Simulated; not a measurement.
All-electron atom: Pt6+ in [Xe] 4f14 5d4. Method: non-relativistic Kohn-Sham, exchange-only LDA, spin-polarised, spherical densities, point nucleus; open shells are filled with parallel spins first (spin-orbit coupling, left out, can overturn this in heavy ions); relativity is left out, which matters for an element this heavy; computed with a radial shooting solver on a logarithmic mesh with Libxc functionals.

Local quantities along the radius. ELF = 1/(1 + alpha^2) is the electron localisation function; alpha = (tau - tau_W)/tau_unif compares the Pauli kinetic energy density with that of the uniform gas (summed over spins).

r (bohr)	ELF	alpha
0.0008493	0.999	0.02310
0.001124	0.999	0.02447
0.001487	0.999	0.02640
0.001967	0.999	0.02920
0.002603	0.999	0.03339
0.003444	0.998	0.03987
0.004557	0.997	0.05045
0.006029	0.995	0.06888
0.007978	0.989	0.1037
0.01056	0.970	0.1762
0.01397	0.896	0.3411
0.01848	0.663	0.7125
0.02445	0.379	1.280
0.03235	0.358	1.339
0.0428	0.580	0.8505
0.05664	0.717	0.6280
0.07494	0.587	0.8390
0.09915	0.373	1.296
0.1312	0.534	0.9348
0.1736	0.698	0.6578
0.2297	0.423	1.168
0.3039	0.358	1.340
0.4021	0.698	0.6581
0.532	0.642	0.7462
0.7039	0.313	1.482
0.9314	0.482	1.037
1.232	0.721	0.6225
1.63	0.539	0.9254
2.157	0.151	2.375
2.854	0.011	9.647
3.777	0.000	76.00

On this mesh the ELF has minima near r = 0.028, 0.099, 0.26, 0.81 bohr, which separate the shells, and maxima near 0.057 (0.72), 0.17 (0.70), 0.46 (0.72), 1.2 (0.72).

Self-consistent cycle (total energy in hartree, residual of the potential): 1: -17264.93473, 2e+01; 2: -17298.70238, 1e+01; 3: -17309.55354, 1e+00; 4: -17309.72803, 1e+00; 5: -17309.83665, 2e-01; 6: -17309.84301, 5e-02; 7: -17309.84324, 2e-02; 8: -17309.84330, 1e-03; 9: -17309.84330, 6e-04; 10: -17309.84330, 5e-05; 11: -17309.84330, 2e-05; 12: -17309.84330, 7e-07; 13: -17309.84330, 2e-08; 14: -17309.84330, 1e-08.

Time and hardware: the calculation behind this took 0.27 s of wall time on one thread (processor not recorded).
